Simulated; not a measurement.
Two structures of C2H4ClI, singlet, reached by relaxing down either side of one saddle point (PBE0-D4/def2-TZVP). Energies are electronic, without zero-point energy. Basis: def2-TZVPP and def2-QZVPP; cores frozen in the correlated methods. Filled d shells of the heavier atoms are correlated. Core potentials replace the inner electrons of the atoms past krypton. The def2 sets are not built for correlating such inner shells, so the correlated values are less sure here. Extrapolation: Hartree–Fock as exp(−7.88 √X), correlation as X^−2.97. First:

| atom | x (Å) | y (Å) | z (Å) |
| --- | --- | --- | --- |
| I1 | -2.1677 | 0.2633 | -1.0110 |
| C2 | -0.3985 | -0.6056 | -0.1819 |
| H3 | -0.7457 | -1.2829 | 0.5977 |
| H4 | 0.0619 | -1.1757 | -0.9856 |
| C5 | 0.5470 | 0.4072 | 0.3997 |
| Cl6 | 1.2812 | 1.4513 | -0.8355 |
| H7 | 1.3693 | -0.1136 | 0.8955 |
| H8 | 0.0526 | 1.0560 | 1.1212 |

Second:

I1  (-2.847, 1.531, -0.153)
C2  (0.348, -0.961, -0.189)
H3  (-0.018, -1.749, 0.457)
H4  (0.173, -1.044, -1.254)
C5  (1.008, 0.058, 0.337)
Cl6  (1.632, 1.360, -0.590)
H7  (1.203, 0.159, 1.397)
H8  (-1.500, 0.647, -0.006)
(Å)

Problem. Which bonds change from the first to the second?

Solution. C₂H₄ClI (ClCCI) → C₂H₃Cl (C=CCl) + HI; bonds formed: I1–H8; bonds broken: I1–C2, C5–H8.

Problem. Give the saddle point's structure and its height above each. (An estimate is asked for; the value comes from the calculation.)

Solution. Computed: 267.1 kJ/mol above the first and 175.1 kJ/mol above the second (CCSD(T) at an estimated basis limit (MP2 extrapolated from triple and quadruple zeta, plus CCSD(T) − MP2 in triple zeta)).
| atom | x (Å) | y (Å) | z (Å) |
| --- | --- | --- | --- |
| I1 | -2.4952 | 0.7302 | -0.2321 |
| C2 | 0.0494 | -0.8237 | -0.2415 |
| H3 | -0.4421 | -1.5499 | 0.3934 |
| H4 | 0.0033 | -0.9659 | -1.3138 |
| C5 | 0.6845 | 0.2750 | 0.3275 |
| Cl6 | 1.7001 | 1.2889 | -0.6475 |
| H7 | 0.9704 | 0.2444 | 1.3749 |
| H8 | -0.4704 | 0.8009 | 0.3390 |

T1 diagnostic: at most 0.032. The T1 diagnostic is large here, which may signal multireference character or strong orbital relaxation, so CCSD(T) is less sure.

For scale, one of the runs: CCSD(T)/def2-TZVPP, 210 basis functions, launched by `dft run in.yaml --threads 4 --pin off --events-out ev --progress --plain --max-ram 9574MiB`. The run took 32 s on 4 CPU threads of an Intel Xeon 6975P-C (shared host), with 3.6 GiB of host memory at its peak.
